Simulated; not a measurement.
A nudged elastic band was laid between two geometries of CH5BFN + H2 (11 atoms, charge 0, multiplicity 1).

All numbers below come from RKS B3LYP-D4/def2-SVP.

- movable images: 7
- climbing image: yes
- spring: 5.0 eV/Å²
- optimiser: quadratic models (default)
- start path: through a guess of the saddle point
- force threshold: 0.05 eV/Å
- iteration limit: 60
- end points: relaxed

First end point:

```xyz
11
Properties=species:S:1:pos:R:3
B -0.035 0.479 0.076
N 0.060 0.384 1.472
H -0.722 0.138 2.064
H 0.918 0.582 1.974
F 1.082 0.837 -0.593
C -1.344 0.173 -0.742
H -1.176 -0.696 -1.403
H -2.222 -0.045 -0.115
H -1.593 1.020 -1.403
H 0.100 -3.072 1.436
H 0.142 -2.312 1.407
```

Last end point:

```xyz
11
Properties=species:S:1:pos:R:3
B 0.041 -0.566 -0.024
N -0.004 -0.345 1.648
H -0.798 -0.827 2.075
H -0.071 0.652 1.872
F 1.228 0.097 -0.366
C -1.290 0.113 -0.612
H -2.222 -0.353 -0.245
H -1.348 1.198 -0.395
H -1.304 0.013 -1.710
H 0.119 -1.790 -0.135
H 0.857 -0.705 2.067
```

(1) Which bonds break or form, and what moves?

(2) What energy profile does the band end with?

(3) What is the geometry of the highest image?

Answers

(1) Bonds broken: H10–H11. Bonds formed: B1–H10, N2–H11. CH5BFN + H2 becomes CH7BFN.

(2) The run converged. The highest image is number 5 of 0 to 8, 43.6 kcal/mol above the first end and 35.1 kcal/mol above the last; the last end lies 8.5 kcal/mol above the first. The profile has 3 maxima (images 1, 5, 7) with wells between them (images 3, 6): this band takes more than one step, which may be the mechanism or a detour left from its start path. Neighbouring images differ by up to 1.8 eV, so the band resolves the path poorly. A vibrational analysis at the climbing image gives one clearly imaginary mode, 1427i cm⁻¹: a first-order saddle point. The orbitals stay closed-shell, which can raise the energy where a bond breaks towards radicals; this wasn't checked here.

| image | path coordinate (Å) | energy (kcal/mol) | H10–H11 (Å) | B1–H10 (Å) | N2–H11 (Å) |
| --- | --- | --- | --- | --- | --- |
| 0 | 0.00 | 0.0 | 0.76 | 3.80 | 2.70 |
| 1 | 1.25 | 0.7 | 0.76 | 3.75 | 2.70 |
| 2 | 2.50 | 0.4 | 0.76 | 3.89 | 2.69 |
| 3 | 3.74 | 0.1 | 0.76 | 3.55 | 2.70 |
| 4 | 4.99 | 3.2 | 0.76 | 2.62 | 2.42 |
| 5 | 6.24 | 43.6 | 1.04 | 1.46 | 1.33 |
| 6 | 7.40 | 9.5 | 2.32 | 1.23 | 1.02 |
| 7 | 8.56 | 9.7 | 2.41 | 1.23 | 1.02 |
| 8 | 9.72 | 8.5 | 2.56 | 1.23 | 1.02 |

(3) 
```xyz
11
Properties=species:S:1:pos:R:3
B 0.041 -0.140 0.172
N -0.070 -0.258 1.740
H -0.962 -0.059 2.187
H 0.717 0.127 2.260
F 1.103 0.625 -0.220
C -1.334 -0.025 -0.605
H -2.084 -0.761 -0.273
H -1.760 0.983 -0.446
H -1.193 -0.154 -1.690
H 0.483 -1.522 0.027
H 0.269 -1.330 1.024
```

The run took 5.1 min on 2 threads of Intel(R) Xeon(R) Platinum 8488C (Sapphire Rapids) (shared host), peak memory 0.19 GiB.
